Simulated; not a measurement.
Ideal-gas functions of AlBH₄SeSi (`[AlH2][B]1[SiH2][Se]1`) at 298.15 K and 1 bar, from a frequency run at PBE0-D4/def2-TZVP.

Molar mass 148.87 g/mol, point group Cs (symmetry number 1), electronic degeneracy 1, moments of inertia 126.476, 330.065, 442.872 u Å². Harmonic wavenumbers (cm⁻¹, unscaled): 80, 133, 161, 290, 405, 439, 521, 552, 569, 584, 650, 766, 937, 958, 1905, 1911, 2235, 2252.

Use S(trans) = R[1.5 ln M + 2.5 ln T − 1.1517]; rotational temperatures θ = 24.2544 K / I; S(rot) = R[ln(√π/σ · √(T³/θAθBθC)) + 1.5]; for each mode x = 1.438777 ν̃/T, S = R[x/(eˣ − 1) − ln(1 − e⁻ˣ)] and H = RT x/(eˣ − 1); 1 cm⁻¹ = 0.0119627 kJ/mol; R = 8.31446 J/(mol·K).

Task: By hand: the entropy, in J/(mol·K).

Result: Translation 171.3. Rotation: θ = 0.1918, 0.0735, 0.0548 K, giving 118.1. Vibration, mode by mode: 16.28, 12.14, 10.62, 6.17, 3.95, 3.47, 2.54, 2.26, 2.12, 2.00, 1.55, 0.99, 0.50, 0.46, 0.01, 0.01, 0.00, 0.00, in all 65.1. Electronic 0.0. Sum 354.5 J/(mol·K).

Task: By hand: H − E and G − E in kJ/mol, counted from the electronic energy.

Result: Zero-point energy ½ × 15348 × 0.0119627 = 91.8; thermal vibration 10.9; translation, rotation and pV give 4 RT = 9.9. H − E = 112.6 kJ/mol, and G − E = 112.6 − 298.15 × 354.5/1000 = 6.9 kJ/mol.

Vibration gives 18 % of the entropy, 28.4 J/(mol·K) of it from the modes under 150 cm⁻¹: soft modes count most, and the harmonic formula is weakest for them.

Wall-clock times of runs on this molecule (8 atoms): PBE0-D4/def2-TZVP relaxation, 44 s; PBE0-D4/def2-TZVP vibrational analysis, 2.9 min. They ran on 2 threads of Arm Neoverse V2. The hosts were shared, so the times are rough. The program was a development build.
